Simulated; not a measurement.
Task: The astatine ion At2+, [Hg] 6p3. Method: non-relativistic Kohn-Sham, exchange-only LDA, spin-polarised, spherical densities, point nucleus; computed with a radial shooting solver on a logarithmic mesh with Libxc functionals. Every spin shell is full or empty, so the densities are truly spherical. Functionals are evaluated on that one density, not self-consistently. Rank these exchange functionals by their error against the exact value of the orbitals, and give that value: LDA, B88, PBE, OPTX, WC, AM05, SOGGA, G96, EV93, APBE, SCAN.

Result: Exact: -379.600 hartree. From best to worst, with 100 (|E| - |E exact|)/|E exact| (equal figures are ties): SCAN +0.03, B88 +0.04, APBE +0.21, PBE -0.37, G96 +0.44, EV93 -0.56, WC -0.63, SOGGA -1.79, OPTX +1.94, AM05 -3.54, LDA -3.73.

Time and hardware: the calculation behind this took 0.55 s (wall time) on one thread (processor not recorded).
